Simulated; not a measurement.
Results of a calculation; reference values are marked as such.
The rutherfordium ion Rf+ inside a hard spherical wall (all orbitals vanish at R), configuration held at [Rn] 5f14 6d1 7s2 and not refilled when levels cross. Level of theory: scalar-relativistic Kohn-Sham, PBE, spin-polarised, spherical densities, point nucleus; open shells are filled with parallel spins first (spin-orbit coupling, left out, can overturn this in heavy ions) (a radial shooting solver on a logarithmic mesh with Libxc functionals). Eigenvalues in eV for spin up, with the zero of energy where the potential of the charges vanishes at infinity; a dash marks a level that is unbound or too diffuse for the functional's potential to be trusted. A positive occupied level is held by the wall or, in an anion where self-interaction has pushed it up, behind a barrier. The pressure on the wall is -dE/dV.

| R (bohr) | E (hartree) | kinetic (hartree) | e(6p) | e(5f) | e(7s) | e(6d) | e(7p, empty) | e(7d, empty) | pressure (GPa) |
|---|---|---|---|---|---|---|---|---|---|
| free | -38524.5901 | 48611.049 | -41.859 | -25.885 | -12.761 | -9.633 | -6.478 | - | 0 |
| 20 | -38524.5901 | 48611.049 | -41.859 | -25.885 | -12.761 | -9.633 | -6.478 | - | < 0.0001 |
| 12 | -38524.5901 | 48611.049 | -41.859 | -25.885 | -12.761 | -9.633 | -6.474 | -1.835 | < 0.0001 |
| 10 | -38524.5900 | 48611.050 | -41.854 | -25.880 | -12.758 | -9.628 | -6.443 | -1.299 | 0.00236 |
| 8 | -38524.5886 | 48611.068 | -41.784 | -25.807 | -12.700 | -9.565 | -6.193 | 0.320 | 0.0822 |
| 7 | -38524.5835 | 48611.120 | -41.609 | -25.625 | -12.541 | -9.403 | -5.704 | 2.223 | 0.467 |
| 6 | -38524.5618 | 48611.293 | -41.120 | -25.111 | -12.026 | -8.928 | -4.423 | 5.895 | 2.61 |
| 5 | -38524.4749 | 48611.842 | -39.933 | -23.840 | -10.408 | -7.639 | -0.999 | 13.520 | 15.0 |
| 4 | -38524.1130 | 48613.723 | -37.225 | -20.831 | -5.055 | -4.076 | 8.884 | 31.154 | 103 |
| 3 | -38522.2062 | 48622.764 | -29.172 | -11.801 | 16.657 | 8.231 | 43.019 | 80.776 | 1110 |
| 1.5 | -38447.8688 | 48904.444 | 141.08 | 112.21 | 438.47 | 239.40 | 553.31 | 667.04 | 245000 |

Time and hardware: 11 timed runs behind this took 0.38 to 0.47 s of wall time each (median 0.44 s), on one thread of Arm Neoverse V2. The hosts were shared, so the times are rough.
